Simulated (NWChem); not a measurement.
# BPH6; SMILES of its parts B.P

```xyz
8

B      0.0000     0.0000    -1.3739
H      0.8380     0.8380    -1.6643
H      0.3067    -1.1448    -1.6643
H     -1.1448     0.3067    -1.6643
P      0.0000     0.0000     0.5478
H      1.2071    -0.3235     1.2153
H     -0.8837    -0.8837     1.2153
H     -0.3235     1.2071     1.2153
```
Atoms are numbered in this order, from 1.

Computed with NWChem. Coordinates come from a PBE0/def2-SVP optimisation.

Problem. Among these, which level gives the highest value of “dipole (D)”?
(A) PBE/cc-pVTZ
(B) PBE/cc-pVDZ
(C) PBE/aug-cc-pVDZ

Solution. B, PBE/cc-pVDZ. Values: PBE/cc-pVTZ 3.90; PBE/aug-cc-pVDZ 3.90; PBE/cc-pVDZ 4.05
